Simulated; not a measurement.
Reactions of C2H10ClGeNSi (`CC[N]([GeH3])[SiH2]Cl`).

Gas-phase electronic energies from the program, PBE0-D4/def2-TZVP geometries. CCSD(T)/CBS adds triple-zeta CCSD(T) − MP2 to the extrapolated MP2 energy (def2 sets, frozen cores). This one scheme is used for every species. DFT in def2-TZVPP. B3LYP here is the variant with VWN-RPA as its local correlation; programs differ in this. Elements past krypton have def2 core potentials. For Ge, Te outer-core shells are correlated without core-valence functions, which leaves a few kJ/mol of doubt a bond. Scalar relativity is left out up to krypton. Each species was taken in one conformer, which may not be the lowest.

| reaction | B3LYP-D4 (kJ/mol) | PBE-D4 (kJ/mol) | ωB97X-V (kJ/mol) | HF/CBS(def2) (kJ/mol) | CCSD(T)/CBS(def2) (kJ/mol) |
| --- | --- | --- | --- | --- | --- |
| `CC[N]([GeH3])[SiH2]Cl` + H₂S → `[SH][GeH3]` + `CCN[SiH2]Cl` | -37 | -43 | -37 | -49 | -31 |
| `CC[N]([GeH3])[SiH2]Cl` + `N=C1O[SiH2]1` → `[GeH3]/[N]=C1\O[SiH2]1` + `CCN[SiH2]Cl` | -7 | -5 | -5 | -15 | -2 |
| `CC[N]([GeH3])[SiH2]Cl` + `O=CO` → `CCOC=O` + `Cl[SiH2][NH][GeH3]` | -1 | 3 | -3 | -20 | 1 |
| `CC[N]([GeH3])[SiH2]Cl` + `OCBCl` → `ClBC[O][GeH3]` + `CCN[SiH2]Cl` | -8 | -3 | -9 | -27 | -2 |
| `CC[N]([GeH3])[SiH2]Cl` + `CO[SiH2]N` → `CO[SiH2]N[SiH2]Cl` + `CC[NH][GeH3]` | 4 | 5 | 4 | -7 | 6 |
| `CC[N]([GeH3])[SiH2]Cl` + CH₃SH → `S[CH2][GeH3]` + `CCN[SiH2]Cl` | 26 | 19 | 25 | 24 | 25 |
| `CC[N]([GeH3])[SiH2]Cl` + `[GeH3][TeH]` → `[GeH3][Te][GeH3]` + `CCN[SiH2]Cl` | -63 | -69 | -60 | -68 | -61 |
| `CC[N]([GeH3])[SiH2]Cl` + `O[SiH3]` → `CC[SiH2]O` + `Cl[SiH2][NH][GeH3]` | -63 | -65 | -65 | -73 | -65 |
| `CC[N]([GeH3])[SiH2]Cl` + `BC` → `B[CH2][GeH3]` + `CCN[SiH2]Cl` | 5 | -3 | 5 | 4 | 4 |
| `CC[N]([GeH3])[SiH2]Cl` + `[SiH3]N[SiH2]Cl` → `[SiH3]N([SiH2]Cl)[SiH2]Cl` + `CC[NH][GeH3]` | 19 | 17 | 17 | 19 | 17 |

Largest T1 diagnostic: 0.017, for `N=C1O[SiH2]1`.

Wall times of runs on species here (3 to 16 atoms): PBE-D4/def2-TZVPP single point (24 runs), 0.2 to 7 s each on 2 to 4 threads, plus one NVIDIA H100 GPU for 3 of the runs; PBE0-D4/def2-TZVP vibrational analysis (19 runs), 2.9 s to 3.2 min each on 2 to 4 threads, plus one NVIDIA H100 GPU for 2 of the runs. They ran on various AMD EPYC, Arm Neoverse and Intel Xeon processors (where recorded). Some hosts and some GPUs were shared, so the times are rough. The program was a development build.
